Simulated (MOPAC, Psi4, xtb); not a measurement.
Intermolecular potential of C3H6O ··· H6B3N3 (SMILES CC(C)=O and B1NBNBN1). Monomers: optimised at B3LYP-D3(BJ) (def2-TZVP), held rigid. Orientation: lowest of the rigid-body minima from ten starts at GFN2-xTB. The monomers approach along the line of their centres of mass (distance R); nothing else relaxes. The table gives interaction energies.

```
R / Å      A      B      C
-----  -----  -----  -----
3.20    8.41   9.26   1.82
3.40    2.85   2.45  -1.57
3.59    0.13  -0.92  -2.83
3.77   -1.11  -2.55  -3.10
3.98   -1.68  -3.39  -2.90
4.16   -1.78  -3.59  -2.57
4.51   -1.54  -3.31  -1.90
4.79   -1.25  -2.82  -1.47
5.29   -0.81  -1.92  -0.93
6.01   -0.44  -1.03  -0.49
6.99   -0.21  -0.52  -0.22
8.25   -0.10  -0.26  -0.09
```

Energies in kcal/mol.

Task: Assign the columns to these levels of theory: GFN1-xTB (xtb); PM7, restricted, heats of formation run with MOPAC; SAPT0/jun-cc-pVDZ, frozen core run with Psi4.

Result: A is SAPT0/jun-cc-pVDZ; B is PM7; C is GFN1-xTB.
